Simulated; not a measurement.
Task: The mean radii <r> (bohr) of the occupied orbitals of an atom or ion are listed with their occupations. All-electron calculation, scalar-relativistic Kohn-Sham, PBEsol, spin-polarised, spherical densities, point nucleus. Program: a radial shooting solver on a logarithmic mesh with Libxc functionals.

| orbital | occ. | <r> |
|---|---|---|
| 1s down | 1 | 0.01409 |
| 1s up | 1 | 0.01409 |
| 2s up | 1 | 0.05919 |
| 2s down | 1 | 0.05919 |
| 2p up | 3 | 0.05487 |
| 2p down | 3 | 0.05487 |
| 3s up | 1 | 0.1527 |
| 3s down | 1 | 0.1527 |
| 3p up | 3 | 0.1565 |
| 3p down | 3 | 0.1565 |
| 3d up | 5 | 0.1422 |
| 3d down | 5 | 0.1422 |
| 4s up | 1 | 0.3317 |
| 4s down | 1 | 0.3317 |
| 4p up | 3 | 0.3566 |
| 4p down | 3 | 0.3566 |
| 4d up | 5 | 0.3708 |
| 4d down | 5 | 0.3708 |
| 4f up | 7 | 0.3703 |
| 4f down | 7 | 0.3703 |
| 5s up | 1 | 0.6975 |
| 5s down | 1 | 0.6972 |
| 5p up | 3 | 0.7859 |
| 5p down | 3 | 0.7855 |
| 5d up | 5 | 0.9329 |
| 5d down | 5 | 0.9319 |
| 6s up | 1 | 1.551 |
| 6s down | 1 | 1.547 |
| 6p up | 3 | 1.899 |
| 6p down | 3 | 1.892 |
| 6d up | 1 | 2.837 |
| 5f up | 1 | 1.655 |

Name the element and its charge. Open shells, if any, are filled with parallel spins first.

Result: Z = 90, thorium, charge +2: Th2+ in [Rn] 5f1 6d1. The 1s radius gives Z: for a bare nucleus <r> = (2 gamma + 1)/(2Z) with gamma = sqrt(1 - (Z/c)^2), 0.01393 bohr for Z = 90, and screening makes it slightly larger (0.01409 here). The occupations add up to 88, and the charge is Z minus that.

Time and hardware: the calculation behind this took 0.5 s of wall time on one thread (processor not recorded).
